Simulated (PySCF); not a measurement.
Geometry:
| atom | x (Å) | y (Å) | z (Å) |
| --- | --- | --- | --- |
| C1 | 1.971 | 1.445 | -1.568 |
| C2 | 1.783 | 0.628 | -0.691 |
| C3 | 1.471 | -0.315 | 0.381 |
| F4 | 1.951 | 0.072 | 1.586 |
| C5 | -0.027 | -0.212 | 0.343 |
| C6 | -0.614 | 0.676 | 1.359 |
| F7 | -1.930 | 0.928 | 1.222 |
| C8 | -0.721 | -0.969 | -0.630 |
| C9 | -2.074 | -1.020 | -0.770 |
| F10 | 0.041 | -1.709 | -1.415 |
| H11 | 2.168 | 2.160 | -2.353 |
| H12 | 1.822 | -1.334 | 0.139 |
| H13 | -0.033 | 1.619 | 1.376 |
| H14 | -0.405 | 0.195 | 2.340 |
| H15 | -2.725 | -0.405 | -0.148 |
| H16 | -2.505 | -1.701 | -1.511 |

Total charge +1.

Geometry: PBE0-D3(BJ)/def2-SVP; GIAO absolute shieldings from PySCF 2.14.0 with density-fitted response routines, gas phase, non-relativistic, averaged over equivalent atoms.

At PBE0/pcSseg-1 (200 basis functions, 31 s wall time on 1 thread of an Arm Neoverse V1, shared host):
| atoms | σ (ppm) |
| --- | --- |
| C5 | -45.4 |
| C9 | -0.5 |
| C8 | 19.2 |
| C1 | 55.5 |
| C6 | 94.1 |
| C3 | 101.1 |
| C2 | 108.0 |
| F10 | 260.5 |
| F4 | 384.3 |
| F7 | 411.0 |
| H15 | 21.79 |
| H16 | 22.52 |
| H13 | 24.40 |
| H12 | 24.59 |
| H14 | 24.59 |
| H11 | 26.09 |

Question: Predict the values at PBE/pcSseg-1 on the same geometry.

Answer: 
```csv
atoms,σ at PBE/pcSseg-1,change
C5,-42.5,+2.9
C9,4.0,+4.5
C8,13.7,-5.5
C1,43.8,-11.7
C6,85.5,-8.6
C3,92.7,-8.4
C2,92.8,-15.2
F10,228.3,-32.2
F4,364.3,-20.0
F7,380.7,-30.3
H15,21.97,+0.18
H16,22.86,+0.34
H13,24.17,-0.23
H12,24.32,-0.27
H14,24.30,-0.29
H11,25.57,-0.52
```

The largest change is at F10 (vinylic fluorine). Cost: 200 basis functions, 47 s wall time on 1 thread of an Arm Neoverse V1, shared host. The order of the carbon signals is the same at both levels.
